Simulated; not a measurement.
Values are calculated unless marked as measured or tabulated.
Question: These are the eigenvalues of the occupied orbitals of an atom or ion with whole-number occupations (eV). Code: a radial shooting solver on a logarithmic mesh with Libxc functionals. Model: Dirac Kohn-Sham, LDA (Slater exchange, Perdew-Wang correlation), spin-unpolarised, spherical densities, finite nucleus; Fermi nuclear charge, rms radius of each element as measured or else 0.836 A^(1/3) + 0.57 fm.

1s1/2: -123426.9
2s1/2: -24567.57
2p1/2: -23800.46
2p3/2: -19541.52
3s1/2: -7434.688
3p1/2: -7080.780
3p3/2: -6085.594
3d3/2: -5520.442
3d5/2: -5320.248
4s1/2: -2991.355
4p1/2: -2830.042
4p3/2: -2540.257
4d3/2: -2283.677
4d5/2: -2227.713
4f5/2: -1903.020
4f7/2: -1886.669

Which element is it, and in what charge state? The configuration may be excited. Open shells, if any, are shared by 2j + 1.

Answer: Z = 94, plutonium, charge +41: Pu41+ in [Kr] 4d10 4f7. The list shows which subshells hold electrons but not how many an open one holds; the 1s level, -4535.9 hartree, gives Z - s = 95.2 by -(Z - s)^2/2, which with screening and relativity narrows Z to a few neighbours, and the depths of the outer levels then fix element, charge and occupations together.

Time and hardware: the run behind this needed 0.1 s (wall time) on one thread (processor not recorded).
